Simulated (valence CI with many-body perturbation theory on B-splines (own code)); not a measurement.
**Ra75+: what each term of the Hamiltonian does**

Calculated by relativistic CI+MBPT: three valence electrons over a frozen Dirac-Fock core [Ne], radial functions for each j: 11 s, 11 p, 9 d, 7 f, 5 g, 2 h, 1 i, with the one-electron correlation potential Σ1 (screened to all orders), the two-electron term Σ2, the three-electron term Σ3, Breit, model QED; selected single and double excitations, second order for the rest (own B-spline code, finite nucleus).

No measured spectrum was set against this ion. As an estimate, large intervals hold to a few tenths of a per cent, small ones and those within an open d or f shell to about a per cent.

Each rung adds one term. CI alone is the Dirac-Coulomb CI over the frozen core; QED comes last and gives the full result, which names the levels. Energies are above (3s^2 3p1/2) J=1/2 on the same rung, in Ry.

Levels are named by their leading jj configuration (3d3/2^4 stands for four electrons in 3d with j = 3/2), which in mixed levels can hold well under half, so a name can repeat and another be missing. Letters in brackets count levels of one name in rising energy.

```tsv
Level	CI alone
(3s 3p1/2^2) J=1/2	16.56
(3s^2 3p3/2) J=3/2	62.68
(3s 3p1/2 3p3/2) J=3/2 [a]	76.31
(3s 3p1/2 3p3/2) J=5/2	78.15
(3s 3p1/2 3p3/2) J=3/2 [b]	79.80
(3s 3p1/2 3p3/2) J=1/2	80.88
(3s^2 3d3/2) J=3/2	84.69
(3s 3p1/2 3d3/2) J=3/2 [a]	95.53
(3p1/2^2 3p3/2) J=3/2	96.90
(3s^2 3d5/2) J=5/2	97.30
(3s 3p1/2 3d3/2) J=5/2	97.68
(3s 3p1/2 3d3/2) J=1/2	100.13
(3s 3p1/2 3d3/2) J=3/2 [b]	101.10
(3s 3p1/2 3d5/2) J=5/2 [a]	111.26
(3s 3p1/2 3d5/2) J=7/2	112.82
(3s 3p1/2 3d5/2) J=5/2 [b]	113.67
```

Task: What do these energies become with core correlation, Breit and QED?

Result: (3s 3p1/2^2) J=1/2 16.50 (-0.061); (3s^2 3p3/2) J=3/2 62.04 (-0.634); (3s 3p1/2 3p3/2) J=3/2 [a] 75.63 (-0.685); (3s 3p1/2 3p3/2) J=5/2 77.35 (-0.802); (3s 3p1/2 3p3/2) J=3/2 [b] 79.02 (-0.788); (3s 3p1/2 3p3/2) J=1/2 80.14 (-0.737); (3s^2 3d3/2) J=3/2 83.76 (-0.926); (3s 3p1/2 3d3/2) J=3/2 [a] 94.62 (-0.909); (3p1/2^2 3p3/2) J=3/2 96.00 (-0.902); (3s^2 3d5/2) J=5/2 96.10 (-1.192); (3s 3p1/2 3d3/2) J=5/2 96.61 (-1.068); (3s 3p1/2 3d3/2) J=1/2 99.15 (-0.979); (3s 3p1/2 3d3/2) J=3/2 [b] 100.09 (-1.003); (3s 3p1/2 3d5/2) J=5/2 [a] 110.03 (-1.235); (3s 3p1/2 3d5/2) J=7/2 111.45 (-1.373); (3s 3p1/2 3d5/2) J=5/2 [b] 112.36 (-1.309).

Task: How does the ionisation energy move along the ladder, and which term matters most?

Result: CI alone 10384, + Σ1 10385, + Σ2 10385, + Σ3 10385, + Breit 10366, + QED 10365 eV. The largest step is Breit, -19 eV. NIST lists 10360 ± 100 eV (theoretical).

Cost: the calculation behind this took 92 s of wall time on one thread of Arm Neoverse V1. The host was shared with other jobs.
